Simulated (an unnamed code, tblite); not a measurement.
Cost and result up the ladder for In₄P₄H₁₄, a cluster cut from wurtzite InP (hydrogen-capped) (22 atoms). The state is a singlet with charge 0. Geometry: PBE-D4/def2-SVP.

```xyz
22

In    0.774    2.045   -2.012
P    -0.964   -0.008   -2.374
In    2.763   -0.684    0.853
P     1.315    1.442    0.461
P     0.797   -2.430    0.183
In   -1.596   -1.750   -0.558
In   -0.557    1.912    2.205
P    -2.160   -0.117    1.378
H     2.087    1.604   -3.063
H    -0.272    3.431   -2.099
H    -0.608   -0.800   -3.513
H    -2.224    0.453   -2.876
H     3.906   -0.906   -0.440
H     2.968   -0.993    2.551
H     2.257    2.475    0.791
H     1.233   -3.345   -0.830
H     0.586   -3.404    1.211
H    -2.733   -2.998   -0.957
H    -1.484    3.315    1.761
H    -0.080    1.380    3.790
H    -3.479    0.350    1.072
H    -2.530   -0.971    2.466
```

The unnamed code on 2 threads of AMD EPYC 7R13 on a shared host and a share (18 GiB) of an NVIDIA H100 80GB HBM3; xTB runs through tblite. Times are rough, summed over both states, and most runs start from the orbitals of an earlier one. PBE0-D4/def2-TZVP serves as the yardstick here, not as an exact answer. The other state is a triplet.

In the def2 sets In takes a core potential; there is no spin–orbit coupling. The xTB rows come from tblite. Single mean-field runs in def2-TZVP are fitted with def2-universal-jkfit. HOMO above LUMO, or a gap near zero within one spin, warns that the state may not be the lowest or that an electron is smeared out.

xTB has no spin-polarisation term.

| level | functions | wall time | vertical triplet (eV) | difference from PBE0-D4/def2-TZVP (eV) | remarks |
| --- | --- | --- | --- | --- | --- |
| GFN2-xTB | 86 | – | 3.69 | -0.92 | – |
| GFN1-xTB | 100 | – | 4.04 | -0.57 | – |
| PBE0-D4/def2-TZVP | 432 | 26 s | 4.61 | 0.00 | – |
| PBE-D4/def2-TZVP (with forces) | 432 | 27 s | 4.11 | -0.50 | gap within one spin near zero (triplet) |
